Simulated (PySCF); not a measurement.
Species: ZrCpF3, C5H5F3Zr (singlet state).
Structure used (PBE0-D3(BJ)/def2-SVP), in Å, numbered top down from 1:
```
atom  x, y, z in Å
Zr1    0.095   -0.007   -1.410
C2    -1.256   -0.096    0.712
C3    -0.517    1.113    0.766
C4     0.856    0.782    0.858
C5     0.967   -0.632    0.870
C6    -0.337   -1.174    0.782
H7    -2.339   -0.183    0.624
H8    -0.932    2.119    0.716
H9     1.686    1.488    0.895
H10    1.897   -1.198    0.917
H11   -0.593   -2.232    0.750
F12    1.913   -0.010   -2.004
F13   -0.728    1.522   -2.217
F14   -0.729   -1.534   -2.216
```

The calculation used TDDFT B3LYP/def2-SVPD, vertical, gas phase, core orbitals frozen in the response, def2 core potentials past Kr in PySCF. Spin–orbit coupling is left out.

Broadening: Gaussians 0.4 eV wide at half height, area fixed by f = 4.319×10⁻⁹ ∫ε dν̃. The width is an assumption, not a result. The curve ends short of the highest state used, and states not computed would add to its high-energy end.

(λ (nm), ε (L mol⁻¹ cm⁻¹)): (201.5, 50), (203.7, 152), (205.9, 403), (208.0, 879), (210.2, 1718), (212.4, 2911), (214.5, 4254), (216.7, 5608), (218.9, 6589), (221.0, 6965), (223.2, 6721), (225.4, 5951), (227.5, 4936), (229.7, 3803), (231.9, 2767), (234.0, 1950), (236.2, 1294), (238.4, 824), (240.5, 516), (242.7, 303), (244.9, 171), (247.0, 95), (249.2, 49), (251.4, 24), (253.5, 12), (255.7, 5), (257.9, 2), (260.0, 1), (262.2, 0), (264.4, 0)

Task: Locate the maxima and give the states behind the curve.

Result: 221 nm (5.60 eV), ε about 7000, made up of S5 (46%) and S6 (45%) (ε in L mol⁻¹ cm⁻¹; maxima over ε = 5, shares over 10%). The states used: S1 5.29 eV (f 0.0000); S2 5.39 eV (f 0.011); S3 5.44 eV (f 0.0024); S4 5.46 eV (f 0.0040); S5 5.62 eV (f 0.048); S6 5.63 eV (f 0.047); S7 6.69 eV (f 0.0024); S8 6.74 eV (f 0.0037); S9 6.75 eV (f 0.0002).

Task: Coming from long wavelengths, where does ε first pass 100 L mol⁻¹ cm⁻¹?

Result: At about 247 nm (5.02 eV), 0.27 eV below S1.

Task: Does any computed singlet lie in the visible range?

Result: No computed singlet lies in the visible range (380 to 750 nm); the lowest, at 234 nm, stands 2.03 eV above its violet end (3.26 eV).

Task: On this curve, what absorbance would a 10⁻⁴ mol/L sample give at 254 nm over a 1 cm path?

Result: 254 nm is 4.881 eV, where ε is about 10 L mol⁻¹ cm⁻¹, so A = ε c l ≈ 0.001 (Beer–Lambert, with the gas-phase spectrum and the assumed width).

Time: 6.6 min (grids of density and orbitals included); peak memory 1.2 GiB. Hardware: Arm Neoverse V1, one thread, shared host with 32 logical CPUs at a one-minute load of 29.
